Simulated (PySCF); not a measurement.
From one molecule to another.

First species: tetrahydropyran-4-one, C5H8O2.
SMILES: `O=C1CCOCC1`

Second species: C5H8N2.
Cartesian coordinates in Å at the GFN2-xTB level; atoms count from 1:
```xyz
15
C5H8N2 angstrom
C     -2.6684    0.0935   -0.3751
C     -1.6030    0.6175    0.2242
C     -0.2662    0.0592    0.1974
C     -0.0083   -1.2609   -0.4771
N      0.6514    0.7517    0.7524
N      1.8608    0.4826    1.0442
C      2.9431    0.8212    0.4912
H     -3.6320    0.5690   -0.3191
H     -2.6218   -0.8197   -0.9428
H     -1.6885    1.5419    0.7789
H     -0.1959   -1.1814   -1.5473
H      1.0251   -1.5647   -0.3214
H     -0.6660   -2.0268   -0.0701
H      3.8577    0.6135    1.0203
H      3.0077    1.3115   -0.4778
```

Levels: CAM-B3LYP/def2-SVPD for HOMO energy, LUMO energy, HOMO–LUMO gap and static isotropic polarisability; TDDFT CAM-B3LYP/def2-SVPD for lowest singlet excitation; TDA CAM-B3LYP/def2-SVPD for lowest triplet excitation (Tamm–Dancoff). Geometries: GFN2-xTB. Each structure is a single optimised conformer of the isolated species, non-relativistic unless stated; the electronic structure was computed with PySCF and density fitting.

Dipoles, sizes and rotational constants follow the conformer. The torsions of the flexible species, by atom-mapped SMILES:
- `[CH2:1]=[CH:2]/[C:3]([CH3:4])=[N:5]/[N:6]=[CH2:7]`: C1–C2–C3–C4 -4°, C3–N5–N6–C7 104°

The conformers of `O=C1CCOCC1` aren't listed.

(1) Which of the two has the higher static isotropic polarisability, and by how much?

(2) Which has the higher S1 energy?

(3) Which has the higher LUMO energy?

(4) Which has the higher HOMO energy?

(5) Which of the two has the higher HOMO–LUMO gap, and by how much?

(6) Which has the higher T1 energy?

## Answers

(1) The second: 89.1 au against 63.3 au, a difference of 25.8 au.

(2) The second: 4.57 eV against 4.37 eV, a difference of 0.20 eV.

(3) The first: 0.39 eV against 0.00 eV, a difference of 0.39 eV.

(4) The second: -7.70 eV against -8.76 eV, a difference of 1.06 eV.

(5) The first: 9.15 eV against 7.70 eV, a difference of 1.45 eV.

(6) The first: 3.81 eV against 3.06 eV, a difference of 0.75 eV.

On the first: S1 lies 4.78 eV below the HOMO–LUMO gap; its leading configuration is HOMO→LUMO, weight 0.87. The vertical singlet–triplet gap S1 − T1 is 0.56 eV (TDDFT singlet less Tamm–Dancoff triplet; S1: HOMO→LUMO, weight 0.87; T1: HOMO→LUMO, weight 0.86).

On the second: S1 lies 3.13 eV below the HOMO–LUMO gap; its leading configuration is HOMO→LUMO+1, weight 0.49. No computed singlet falls in the visible range (750 to 380 nm, 1.65 to 3.26 eV); S1 lies 1.31 eV above its blue end.

Of two timed runs behind this (TDDFT CAM-B3LYP/def2-SVPD; inputs of 15 atoms), the shorter needed 27 s of wall time and the longer 52 s, on one thread of Intel Xeon Platinum 8375C (where recorded). Some hosts were shared, so the times are rough.
